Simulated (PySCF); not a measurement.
This PySCF input asks for the NMR shieldings of `N#Cc1ccc(S(=O)(=O)Cl)s1`, C₅H₂ClNO₂S₂; the geometry comes from GFN2-xTB.

```python
import basis_set_exchange as bse
import numpy as np
from pyscf import gto, dft
from pyscf.prop import nmr

atoms = """
N     3.777126    1.057673    1.479676
C     2.788923    0.728450    1.000928
C     1.591735    0.316140    0.401458
C     1.471088   -0.484123   -0.712822
C     0.131458   -0.713800   -1.060056
C    -0.722824   -0.091370   -0.198181
S    -2.475150   -0.057340   -0.241773
O    -2.974352   -1.189576   -0.944155
O    -2.966894    0.264688    1.054646
Cl   -2.786923    1.568507   -1.424038
S     0.046847    0.792790    1.040364
H     2.315264   -0.881291   -1.247127
H    -0.200685   -1.310261   -1.889144
"""
names = dict.fromkeys(["N", "C", "S", "O", "Cl", "H"], "pcSseg-1")
basis = {el: gto.basis.parse(bse.get_basis(n, elements=[el], fmt="nwchem")) for el, n in names.items()}
mol = gto.M(atom=atoms, basis=basis, charge=0, verbose=0)
mf = dft.RKS(mol, xc="PBE0")
mf.grids.level = 2
mf.grids.alignment = dft.numint.BLKSIZE   # the property module wants whole blocks of grid points
mf.conv_tol = 1e-9
mf.kernel()

calc = nmr.RKS(mf)   # GIAO
C = mf.mo_coeff
Co = C[:, mf.mo_occ > 0]
resp = mf.gen_response(singlet=True, hermi=2)
def vind(x):   # induced exchange potential for any number of trial vectors
    d = np.einsum("pi,xij,qj->xpq", C, 2 * x.reshape(-1, C.shape[1], Co.shape[1]), Co, optimize=True)
    return np.einsum("xpq,pi,qj->xij", resp(d - d.transpose(0, 2, 1)), C, Co, optimize=True).ravel()
mo1, _ = nmr.rhf.solve_mo1(calc, with_cphf=vind)
sigma = calc.kernel(mo1)
for i, s in enumerate(sigma):   # ppm
    print("%2d %-2s %9.2f" % (i, mol.atom_pure_symbol(i), np.trace(s) / 3))
```

**Question.** What does it print?

**Answer.** 
```
 0 N     -70.41
 1 C      69.48
 2 C      57.55
 3 C      43.04
 4 C      52.04
 5 C      25.35
 6 S     200.61
 7 O      33.80
 8 O      30.43
 9 Cl    269.09
10 S     221.51
11 H      24.02
12 H      24.04
```

These numbers come from an equivalent density-fitted implementation of the same equations, which agrees with the script to about 0.01 ppm for H and up to a few tenths of a ppm for heavy atoms, so last digits may differ.

**Question.** Turn these shieldings into chemical shifts. δ = σ(ref) − σ, references computed at the same level: 15N (267.73 ppm) against NH3; TMS for 13C (186.93 ppm), 1H (31.72 ppm); CS2 for 33S (503.73 ppm); H2O for 17O (336.08 ppm); 35Cl (949.78 ppm) against HCl.

**Answer.** Averaging equivalent atoms: N 0: 338.1; C 5: 161.6; C 3: 143.9; C 4: 134.9; C 2: 129.4; C 1: 117.4; S 6: 303; S 10: 282; O 7/8: 304.0; Cl 9: 681; H 11: 7.70; H 12: 7.68 ppm. Unscaled 17O shifts of doubly bonded oxygen tend to come out too high, by tens of ppm or more. Experimental scales use liquid or dissolved standards, which lie at an offset from isolated NH3 (liquid NH3: subtract about 20 ppm) and H2O (liquid H2O: subtract about 36 ppm). Unscaled 15N shifts of sp2 nitrogen come out 20 to 40 ppm too high even then.

Size and cost of the density-fitted run: 218 basis functions, of the order of 2.1 core-minutes.
